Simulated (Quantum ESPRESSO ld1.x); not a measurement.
Species: Pu72+. Configuration: [Ar] 3d4. Calculated with ld1.x of Quantum ESPRESSO 7.5: Dirac Kohn-Sham, relativistic LDA (MacDonald-Vosko exchange, VWN5 correlation), spin-unpolarised, spherical densities, point nucleus; open shells fill j = l - 1/2 first.

Unscreened Slater integrals over Kohn-Sham orbitals (hartree). Large and small components are both included. Empty in this configuration: 3d5/2.

integral          value
F0(3d5/2,3d5/2)  7.0816
F2(3d5/2,3d5/2)  3.6741
F4(3d5/2,3d5/2)  2.3801
F0(3d5/2,3d3/2)  7.2139
F2(3d5/2,3d3/2)  3.7113
G2(3d5/2,3d3/2)  3.5866
G4(3d5/2,3d3/2)  2.3215
F0(3d5/2,3p3/2)  6.5429
F2(3d5/2,3p3/2)  3.1083
G1(3d5/2,3p3/2)  3.1925
G3(3d5/2,3p3/2)  2.1664
F0(3d5/2,3p1/2)  6.9896
G3(3d5/2,3p1/2)  2.5008
F0(3d5/2,3s1/2)  6.7338
G2(3d5/2,3s1/2)  2.7616
F0(3d3/2,3d3/2)  7.3576
F2(3d3/2,3d3/2)  3.7619
F0(3d3/2,3p3/2)  6.6467
F2(3d3/2,3p3/2)  3.0880
G1(3d3/2,3p3/2)  3.0862
G3(3d3/2,3p3/2)  2.0924
F0(3d3/2,3p1/2)  7.1197
G1(3d3/2,3p1/2)  3.8732
F0(3d3/2,3s1/2)  6.8450
G2(3d3/2,3s1/2)  2.7044
F0(3p3/2,3p3/2)  6.2408
F2(3p3/2,3p3/2)  3.0791
F0(3p3/2,3p1/2)  6.5976
G2(3p3/2,3p1/2)  3.0242
F0(3p3/2,3s1/2)  6.3858
G1(3p3/2,3s1/2)  4.0898
F0(3p1/2,3p1/2)  7.0588
F0(3p1/2,3s1/2)  6.7791
G1(3p1/2,3s1/2)  4.1190
F0(3s1/2,3s1/2)  6.5606

Cost: the calculation behind this took 0.64 s on one thread (processor not recorded).
